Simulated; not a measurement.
Isoelectronic series with 72 electrons, each ion in its NIST ground configuration. All-electron calculation, scalar-relativistic Kohn-Sham, BLYP, spin-polarised, spherical densities, finite nucleus; open shells are filled with parallel spins first (spin-orbit coupling, left out, can overturn this in heavy ions); Fermi nuclear charge, rms radius of each element as measured or else 0.836 A^(1/3) + 0.57 fm. Program: a radial shooting solver on a logarithmic mesh with Libxc functionals. Total energies (hartree) and orbital eigenvalues (Ry) (* marks an orbital that is empty in some or all of the ions):

| ion | configuration | E (hartree) | 5d down* | 5d up | 6s down* | 6s up* |
|---|---|---|---|---|---|---|
| Hf | [Xe] 4f14 5d2 6s2 | -15077.0951 | -0.14766 | -0.21121 | -0.33688 | -0.38268 |
| Ir5+ | [Xe] 4f14 5d4 | -17819.3769 | -4.62976 | -4.86127 | -3.88918 | -4.00617 |
| Pb10+ | [Xe] 4f14 5d4 | -20848.6492 | -12.36433 | -12.67499 | -9.78837 | -9.93089 |
| Fr15+ | [Xe] 4f14 5d4 | -24177.8694 | -22.51434 | -22.89175 | -17.57404 | -17.74629 |
| U20+ | [Xe] 4f14 5d4 | -27824.5838 | -34.91959 | -35.35834 | -27.19636 | -27.40075 |
| Bk25+ | [Xe] 4f14 5d4 | -31811.7509 | -49.51505 | -50.01240 | -38.68132 | -38.92022 |
| No30+ | [Xe] 4f14 5d4 | -36165.0067 | -66.27150 | -66.82610 | -52.09544 | -52.37167 |
| Bh35+ | [Xe] 4f14 5d4 | -40919.1653 | -85.17709 | -85.78839 | -67.54390 | -67.86113 |

5d down drops below 6s down between Hf and Ir5+. 5d up drops below 6s up between Hf and Ir5+.

Cost: 8 timed runs behind this needed 0.21 to 0.25 s of wall time each (median 0.23 s), on one thread (processor not recorded).
